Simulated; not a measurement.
Results of a calculation; reference values are marked as such.
Ionisation ladder of terbium, from Tb I to Tb XXII. Each ion is in the ground configuration listed by NIST, and IE = E(next ion) - E(this ion). Code: a radial shooting solver on a logarithmic mesh with Libxc functionals. Model: non-relativistic Kohn-Sham, TPSS, spin-polarised, spherical densities, point nucleus; open shells are filled with parallel spins first (spin-orbit coupling, left out, can overturn this in heavy ions); meta-GGA in the generalised Kohn-Sham scheme; relativity is left out, which matters for an element this heavy.

[
 {"species": "Tb I", "configuration": "[Xe] 4f9 6s2", "E (hartree)": "-11229.7536", "IE, Delta-SCF (eV)": "5.390", "<r> HOMO (bohr)": "4.54", "IE, NIST (eV)": "5.864", "kind": "exp.", "error (eV)": "-0.474"},
 {"species": "Tb II", "configuration": "[Xe] 4f9 6s1", "E (hartree)": "-11229.5555", "IE, Delta-SCF (eV)": "10.722", "<r> HOMO (bohr)": "4.00", "IE, NIST (eV)": "11.51", "kind": "semi-emp.", "error (eV)": "-0.791"},
 {"species": "Tb III", "configuration": "[Xe] 4f9", "E (hartree)": "-11229.1615", "IE, Delta-SCF (eV)": "26.012", "<r> HOMO (bohr)": "0.876", "IE, NIST (eV)": "21.82", "kind": "semi-emp.", "error (eV)": "+4.192"},
 {"species": "Tb IV", "configuration": "[Xe] 4f8", "E (hartree)": "-11228.2055", "IE, Delta-SCF (eV)": "44.879", "<r> HOMO (bohr)": "0.815", "IE, NIST (eV)": "39.33", "kind": "semi-emp.", "error (eV)": "+5.549"},
 {"species": "Tb V", "configuration": "[Xe] 4f7", "E (hartree)": "-11226.5563", "IE, Delta-SCF (eV)": "72.771", "<r> HOMO (bohr)": "0.747", "IE, NIST (eV)": "-", "kind": "", "error (eV)": "-"},
 {"species": "Tb VI", "configuration": "[Kr] 4d10 4f7 5s2 5p5", "E (hartree)": "-11223.8820", "IE, Delta-SCF (eV)": "93.514", "<r> HOMO (bohr)": "0.739", "IE, NIST (eV)": "90", "kind": "theory", "error (eV)": "+3.514"},
 {"species": "Tb VII", "configuration": "[Kr] 4d10 4f8 5s2 5p3", "E (hartree)": "-11220.4454", "IE, Delta-SCF (eV)": "93.736", "<r> HOMO (bohr)": "0.761", "IE, NIST (eV)": "108", "kind": "theory", "error (eV)": "-14.264"},
 {"species": "Tb VIII", "configuration": "[Kr] 4d10 4f7 5s2 5p3", "E (hartree)": "-11217.0007", "IE, Delta-SCF (eV)": "122.42", "<r> HOMO (bohr)": "0.725", "IE, NIST (eV)": "125", "kind": "theory", "error (eV)": "-2.6"},
 {"species": "Tb IX", "configuration": "[Kr] 4d10 4f7 5s2 5p2", "E (hartree)": "-11212.5020", "IE, Delta-SCF (eV)": "145.27", "<r> HOMO (bohr)": "1.35", "IE, NIST (eV)": "143", "kind": "theory", "error (eV)": "+2.3"},
 {"species": "Tb X", "configuration": "[Kr] 4d10 4f6 5s2 5p2", "E (hartree)": "-11207.1634", "IE, Delta-SCF (eV)": "157.50", "<r> HOMO (bohr)": "1.31", "IE, NIST (eV)": "168", "kind": "theory", "error (eV)": "-10.5"},
 {"species": "Tb XI", "configuration": "[Kr] 4d10 4f6 5s2 5p1", "E (hartree)": "-11201.3753", "IE, Delta-SCF (eV)": "173.76", "<r> HOMO (bohr)": "1.29", "IE, NIST (eV)": "186", "kind": "theory", "error (eV)": "-12.2"},
 {"species": "Tb XII", "configuration": "[Kr] 4d10 4f6 5s2", "E (hartree)": "-11194.9897", "IE, Delta-SCF (eV)": "213.72", "<r> HOMO (bohr)": "0.675", "IE, NIST (eV)": "216", "kind": "theory", "error (eV)": "-2.3"},
 {"species": "Tb XIII", "configuration": "[Kr] 4d10 4f5 5s2", "E (hartree)": "-11187.1358", "IE, Delta-SCF (eV)": "244.31", "<r> HOMO (bohr)": "1.19", "IE, NIST (eV)": "250", "kind": "theory", "error (eV)": "-5.7"},
 {"species": "Tb XIV", "configuration": "[Kr] 4d10 4f4 5s2", "E (hartree)": "-11178.1574", "IE, Delta-SCF (eV)": "242.84", "<r> HOMO (bohr)": "1.16", "IE, NIST (eV)": "273", "kind": "theory", "error (eV)": "-30.2"},
 {"species": "Tb XV", "configuration": "[Kr] 4d10 4f5", "E (hartree)": "-11169.2332", "IE, Delta-SCF (eV)": "290.56", "<r> HOMO (bohr)": "0.641", "IE, NIST (eV)": "294", "kind": "theory", "error (eV)": "-3.4"},
 {"species": "Tb XVI", "configuration": "[Kr] 4d10 4f4", "E (hartree)": "-11158.5552", "IE, Delta-SCF (eV)": "323.91", "<r> HOMO (bohr)": "0.624", "IE, NIST (eV)": "325", "kind": "theory", "error (eV)": "-1.1"},
 {"species": "Tb XVII", "configuration": "[Kr] 4d10 4f3", "E (hartree)": "-11146.6518", "IE, Delta-SCF (eV)": "358.49", "<r> HOMO (bohr)": "0.609", "IE, NIST (eV)": "358", "kind": "theory", "error (eV)": "+0.5"},
 {"species": "Tb XVIII", "configuration": "[Kr] 4d10 4f2", "E (hartree)": "-11133.4776", "IE, Delta-SCF (eV)": "394.25", "<r> HOMO (bohr)": "0.594", "IE, NIST (eV)": "393", "kind": "theory", "error (eV)": "+1.2"},
 {"species": "Tb XIX", "configuration": "[Kr] 4d10 4f1", "E (hartree)": "-11118.9893", "IE, Delta-SCF (eV)": "431.13", "<r> HOMO (bohr)": "0.581", "IE, NIST (eV)": "427", "kind": "theory", "error (eV)": "+4.5"},
 {"species": "Tb XX", "configuration": "[Kr] 4d10", "E (hartree)": "-11103.1456", "IE, Delta-SCF (eV)": "619.59", "<r> HOMO (bohr)": "0.567", "IE, NIST (eV)": "613", "kind": "theory", "error (eV)": "+6.6"},
 {"species": "Tb XXI", "configuration": "[Kr] 4d9", "E (hartree)": "-11080.3759", "IE, Delta-SCF (eV)": "657.81", "<r> HOMO (bohr)": "0.561", "IE, NIST (eV)": "651", "kind": "theory", "error (eV)": "+6.8"},
 {"species": "Tb XXII", "configuration": "[Kr] 4d8", "E (hartree)": "-11056.2020", "IE, Delta-SCF (eV)": "696.50", "<r> HOMO (bohr)": "0.555", "IE, NIST (eV)": "690", "kind": "theory", "error (eV)": "+6.5"}
]

Reference values: NIST Atomic Spectra Database (exp. = measured, semi-emp. = semi-empirical, theory = theoretical value adopted there). Errors are taken from the NIST values before rounding. The ionisation energy per charge of the ion left behind rises most, in proportion, at Tb III ([Xe] 4f9), from 5.361 to 8.671 eV. Against the entries that are not theoretical the mean signed error is +4.6 % and the largest +19.2 %. Relativity is left out here, which matters for elements this heavy. Open shells are spherical and high-spin; term and fine-structure splittings are not resolved. Where the value falls from one ion to the next, the NIST configurations are not the lowest of this model. No tabulated value is given for the 4+ ions of Nd, Pm and Eu to Yb, where it belongs to another shell than the one emptied here.

Timing: 23 timed runs behind this took 0.15 to 0.26 s of wall time each (median 0.21 s), on one thread (processor not recorded).
